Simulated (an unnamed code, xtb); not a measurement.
Ranking isomers of C5H5NSi

3 gas-phase structures of C5H5NSi, from a drawn sample of its isomers (lower ones may exist). Each was relaxed with GFN2-xTB:

A. `N#CC1=CC=C[SiH2]1`, a singlet
B. `N#CC1=C[SiH2]C=C1`, a singlet
C. `N#C[SiH]1C=CC=C1`, a singlet

Estimate their order in r2SCAN-D4/def2-SVP energy at these geometries, lowest first.

Calculated order at r2SCAN-D4/def2-SVP: C (0.0), A (2.7), B (6.4) kcal/mol.

Energies above the lowest of each column, in kcal/mol; the last columns are at PBE0-D3(BJ)/def2-SVP geometries:

| structure | GFN2-xTB | HF/STO-3G | r2SCAN-D4/def2-SVP | PBE0-D3(BJ)/def2-SVP | CCSD(T)/def2-SVP + ΔMP2/def2-TZVPP |
| --- | --- | --- | --- | --- | --- |
| C | 17.6 | 0.0 | 0.0 | 0.0 | 0.0 |
| A | 0.0 | 10.1 | 2.7 | 2.9 | 8.1 |
| B | 4.0 | 11.7 | 6.4 | 6.3 | 10.1 |

CCSD(T)/def2-SVP + ΔMP2/def2-TZVPP puts C lowest; GFN2-xTB picks A. The ΔMP2 step shifts differences by up to 3.1 kcal/mol, which makes them less sure. ΔMP2 is the change of the MP2 energy from the smaller to the larger basis.

Programs: unnamed code, xtb 6.7.1.

Wall times with 12 atoms in the input: unnamed code (15 runs), 0.2 to 21 s each. They ran on 2 threads of Intel Xeon 6975P-C (Granite Rapids). Each time covers all that its run computed. The hosts were shared with other jobs. The unnamed code was a development build.
